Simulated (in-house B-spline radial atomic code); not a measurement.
Successive ionisation energies of einsteinium; each step leads to the configuration of the next row (after the last: [Kr] 4d10 4f14 5s2 5p1/2(2) 5p3/2(3)). Dirac energy differences include first-order Breit, QED and recoil terms. NIST's values go from ground level to ground level; the uncertainty of those that are theory runs from under 0.1 % in few-electron ions to several per cent in heavy many-electron ones. Computed with an all-electron radial atomic-structure program (B-spline basis): Dirac-Hartree-Fock, jj configuration that fills j = l - 1/2 first, finite nuclei.

A number in brackets counts the electrons of a j subshell.

```tsv
ion	configuration	ionisation energy (eV)	tabulated value (eV)	tabulated kind	computed minus tabulated (eV)	highest orbital	largest mean radius (bohr)
Es13+	[Xe] 4f14 5d10 5f5/2(4) 6s2 6p1/2(2)	241.6	252	tabulated theory	-10.4	5f5/2	1.1941
Es14+	[Xe] 4f14 5d10 5f5/2(4) 6s2 6p1/2(1)	261.2	270	tabulated theory	-8.8	5f5/2	1.1797
Es15+	[Xe] 4f14 5d10 5f5/2(4) 6s2	277.0	294	tabulated theory	-17.0	5f5/2	1.1113
Es16+	[Xe] 4f14 5d10 5f5/2(3) 6s2	302.6	317	tabulated theory	-14.4	5f5/2	1.0965
Es17+	[Xe] 4f14 5d10 5f5/2(2) 6s2	328.9	342	tabulated theory	-13.1	5f5/2	1.0822
Es18+	[Xe] 4f14 5d10 5f5/2(1) 6s2	355.7	367	tabulated theory	-11.3	5f5/2	1.0684
Es19+	[Xe] 4f14 5d10 6s2	398.6	398	tabulated theory	0.6	6s1/2	1.0551
Es20+	[Xe] 4f14 5d10 6s1	421.2	421	tabulated theory	0.2	6s1/2	1.0452
Es21+	[Xe] 4f14 5d10	575.7	576	tabulated theory	-0.3	5d5/2	0.70906
Es22+	[Xe] 4f14 5d3/2(4) 5d5/2(5)	607.2	606	tabulated theory	1.2	5d5/2	0.70254
Es23+	[Xe] 4f14 5d3/2(4) 5d5/2(4)	639.1	638	tabulated theory	1.1	5d5/2	0.69658
Es24+	[Xe] 4f14 5d3/2(4) 5d5/2(3)	671.4	672	tabulated theory	-0.6	5d5/2	0.69077
Es25+	[Xe] 4f14 5d3/2(4) 5d5/2(2)	704.2	705	tabulated theory	-0.8	5d5/2	0.6851
Es26+	[Xe] 4f14 5d3/2(4) 5d5/2(1)	737.3	738	tabulated theory	-0.7	5d5/2	0.67956
Es27+	[Xe] 4f14 5d3/2(4)	790.2	790	tabulated theory	0.2	5d3/2	0.65725
Es28+	[Xe] 4f14 5d3/2(3)	824.7	824	tabulated theory	0.7	5d3/2	0.65173
Es29+	[Xe] 4f14 5d3/2(2)	859.6	861	tabulated theory	-1.4	5d3/2	0.64675
Es30+	[Xe] 4f14 5d3/2(1)	894.9	895	tabulated theory	-0.1	5d3/2	0.64188
Es31+	[Xe] 4f14	1055.3	1060	tabulated theory	-4.7	5p3/2	0.61426
```

Cost: 20 timed runs behind this took 0.77 to 2.2 s of wall time each (median 1.2 s), on one thread (processor not recorded).
